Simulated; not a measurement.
All-electron atom: the nobelium ion No4+ in [Xe] 4f14 5d10 5f14 6p6 (not the ground configuration). Method: Dirac Kohn-Sham, exchange-only B88, spin-unpolarised, spherical densities, point nucleus; computed with a radial shooting solver on a logarithmic mesh with Libxc functionals.

Normalised radial functions P(r) = r R(r) (large component), r in bohr:

```
   r/bohr * 6p1/2 (the largest magnitude, 1.03, reaches the edge; | marks zero)
0.0006644                             *
0.0007735                             *
0.0008933                             |*
  0.00104                             |*
 0.001211                             |*
 0.001409                             |*
 0.001641                             |*
  0.00191                             |*
 0.002224                             |*
 0.002589                             |*
  0.00299                             |*
  0.00348                             | *
 0.004052                             | *
 0.004717                             | *
 0.005491                             | *
 0.006393                             |  *
 0.007442                             |  *
 0.008664                             |   *
  0.01001                             |   *
  0.01165                             |    *
  0.01356                             |    *
  0.01579                             |    *
  0.01838                             |    *
  0.02139                             |    *
  0.02491                             |    *
    0.029                             |   *
  0.03349                             |  *
  0.03898                             |*
  0.04538                            *|
  0.05283                          *  |
  0.06151                        *    |
   0.0716                      *      |
  0.08336                      *      |
  0.09704                       *     |
   0.1121                         *   |
   0.1305                             *
   0.1519                             |    *
   0.1768                             |        *
   0.2058                             |         *
   0.2396                             |       *
    0.279                             |  *
   0.3248                         *   |
   0.3751                  *          |
   0.4366              *              |
   0.5083                *            |
   0.5918                      *      |
   0.6889                             |  *
    0.802                             |             *
   0.9337                             |                     *
    1.087                             |                          *
    1.255                             |                          *
    1.461                             |                       *
    1.701                             |                 *
    1.981                             |           *
    2.306                             |      *
    2.684                             |   *
    3.125                             | *
    3.638                             |*
    4.201                             *
    4.891                             *
    5.694                             *
    6.628                             *
```

6p1/2: eigenvalue -82.142 eV, 4 radial nodes at r = 0.0434, 0.130, 0.300, 0.661 bohr, <r> = 1.30 bohr, 90 % of the charge inside 1.87 bohr.

Cost: the run behind this took 0.29 s on one thread (processor not recorded).
